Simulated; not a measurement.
The gradient vanishes at this geometry of Os(O)4.

```xyz
5

Os    -0.0001     0.0001     0.0001
O      1.2075     0.6934    -1.0061
O      0.7498    -0.8768     1.2729
O     -0.9777    -1.0638    -0.9293
O     -0.9794     1.2468     0.6624
```
Charge 0, spin multiplicity 1.

Problem. Minimum or saddle, according to PBE-D3(BJ)/def2-TZVP with def2 ECPs, restricted?

Solution. Minimum. Vibrational wavenumbers (cm⁻¹): 328, 328, 328, 330, 330, 961, 961, 961, 977. The finite-difference Hessian keeps the D3 coordination weights fixed. Spin–orbit coupling is left out, which matters for heavy atoms.
